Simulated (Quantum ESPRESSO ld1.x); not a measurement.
All-electron atom: At2+ in [Xe] 4f14 5d10 6s1.75 6p3.25 (fractional occupations, a model configuration). All-electron calculation, Dirac Kohn-Sham, revPBE, spin-unpolarised, spherical densities, point nucleus; open shells fill j = l - 1/2 first. Program: ld1.x of Quantum ESPRESSO 7.5.

Normalised radial functions P(r) = r R(r) (large component), r in bohr:

r           5p1/2    6s1/2    6p3/2
0.001252   0.0191   0.0510   0.0011
0.001458   0.0223   0.0562   0.0014
0.001697   0.0260   0.0618   0.0019
0.001976   0.0304   0.0675   0.0025
0.002282   0.0355   0.0731   0.0033
0.002657   0.0418   0.0790   0.0043
0.003093   0.0494   0.0848   0.0056
0.003601   0.0585   0.0901   0.0074
0.004192   0.0694   0.0947   0.0096
0.00488    0.0824   0.0982   0.0124
0.005636   0.0970   0.1000   0.0158
0.006561   0.1151   0.0997   0.0202
0.007638   0.1362   0.0966   0.0257
0.008892   0.1606   0.0899   0.0325
0.01035    0.1883   0.0790   0.0406
0.01205    0.2188   0.0631   0.0502
0.01392    0.2498   0.0431   0.0606
0.0162     0.2831   0.0168   0.0727
0.01886    0.3147  -0.0143   0.0856
0.02196    0.3413  -0.0489   0.0983
0.02556    0.3580  -0.0843   0.1096
0.02952    0.3594  -0.1153   0.1174
0.03437    0.3393  -0.1406   0.1202
0.04001    0.2905  -0.1526   0.1148
0.04658    0.2081  -0.1455   0.0986
0.05422    0.0909  -0.1151   0.0698
0.06312   -0.0556  -0.0602   0.0280
0.0729    -0.2084   0.0103  -0.0213
0.08487   -0.3609   0.0936  -0.0777
0.0988    -0.4717   0.1684  -0.1289
0.115     -0.5042   0.2124  -0.1617
0.1339    -0.4288   0.2051  -0.1631
0.1559    -0.2362   0.1360  -0.1241
0.18       0.0331   0.0201  -0.0504
0.2096     0.3508  -0.1269   0.0531
0.244      0.6153  -0.2525   0.1570
0.284      0.7327  -0.3055   0.2269
0.3307     0.6384  -0.2513   0.2324
0.3819     0.3482  -0.1020   0.1653
0.4446    -0.1102   0.1179   0.0285
0.5175    -0.6125   0.3286  -0.1406
0.6025    -1.0312   0.4498  -0.2900
0.7014    -1.2692   0.4255  -0.3683
0.8166    -1.2908   0.2462  -0.3417
0.943     -1.1395  -0.0292  -0.2156
1.098     -0.8735  -0.3571  -0.0011
1.278     -0.5861  -0.6410   0.2498
1.488     -0.3437  -0.8187   0.4842
1.732     -0.1749  -0.8656   0.6575
2.016     -0.0763  -0.7934   0.7426
2.329     -0.0297  -0.6493   0.7354
2.711     -0.0091  -0.4646   0.6481
3.156     -0.0022  -0.2913   0.5094
3.674     -0.0004  -0.1591   0.3578
4.277     -0.0001  -0.0750   0.2238
4.98      0.0000  -0.0298   0.1223
5.751     0.0000  -0.0103   0.0595
6.695     0.0000  -0.0027   0.0233
7.794     0.0000  -0.0005   0.0074

5p1/2: eigenvalue -157.30 eV, 3 radial nodes at r = 0.0598, 0.177, 0.430 bohr, <r> = 0.835 bohr, 90 % of the charge inside 1.20 bohr. 6s1/2: eigenvalue -36.802 eV, 5 radial nodes at r = 0.0176, 0.0715, 0.184, 0.411, 0.930 bohr, <r> = 1.89 bohr, 90 % of the charge inside 2.71 bohr. 6p3/2: eigenvalue -21.787 eV, 4 radial nodes at r = 0.0687, 0.194, 0.457, 1.10 bohr, <r> = 2.43 bohr, 90 % of the charge inside 3.53 bohr.

Time and hardware: the run behind this took 0.83 s on one thread (processor not recorded).
